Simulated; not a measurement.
```yaml
crystal:
  periodic: [false, false, false]
  atoms:
    - {symbol: C, position_ang: [-1.340619, 0.868382, 1.619357]}
    - {symbol: Al, position_ang: [0.186908, 0.075544, 0.672410]}
    - {symbol: C, position_ang: [0.881629, -1.675672, 1.229894]}
    - {symbol: O, position_ang: [-0.426540, -0.181456, -1.182581]}
    - {symbol: Si, position_ang: [0.464470, 0.734768, -2.312053]}
    - {symbol: H, position_ang: [-2.175002, 0.164548, 1.716880]}
    - {symbol: H, position_ang: [-1.064768, 1.162631, 2.637920]}
    - {symbol: H, position_ang: [-1.722448, 1.765553, 1.122139]}
    - {symbol: H, position_ang: [1.257387, 1.111464, 0.007444]}
    - {symbol: H, position_ang: [0.086751, -2.425006, 1.318205]}
    - {symbol: D, position_ang: [1.631350, -2.070256, 0.536865]}
    - {symbol: H, position_ang: [1.359272, -1.616037, 2.213994]}
    - {symbol: H, position_ang: [-1.113253, -0.767266, -1.509838]}
    - {symbol: H, position_ang: [1.877613, 0.316605, -2.341863]}
    - {symbol: H, position_ang: [0.265648, 2.178699, -2.094391]}
    - {symbol: H, position_ang: [-0.191401, 0.334901, -3.590182]}
basis:
  gaussian: {orbitals: 6-31G}
hamiltonian: {xc: {name: PBE0}}
scf: {lower_state_search: light}
```

```sh
$ dft run in.yaml --threads 4 --pin off --events-out ev --progress --plain --max-ram 11315MiB
```

It prints (some lines left out):

```
Error: YAML parse error: error: line 14 column 16: `D` is not an element symbol (H … Og, case-exact)
12 |     - {symbol: H, position_ang: [1.257387, 1.111464, 0.007444]}
13 |     - {symbol: H, position_ang: [0.086751, -2.425006, 1.318205]}
14 |     - {symbol: D, position_ang: [1.631350, -2.070256, 0.536865]}
15 |     - {symbol: H, position_ang: [1.359272, -1.616037, 2.213994]}
16 |     - {symbol: H, position_ang: [-1.113253, -0.767266, -1.509838]}
```

What is wrong with this run?

An element symbol is wrong. The program refused the input.
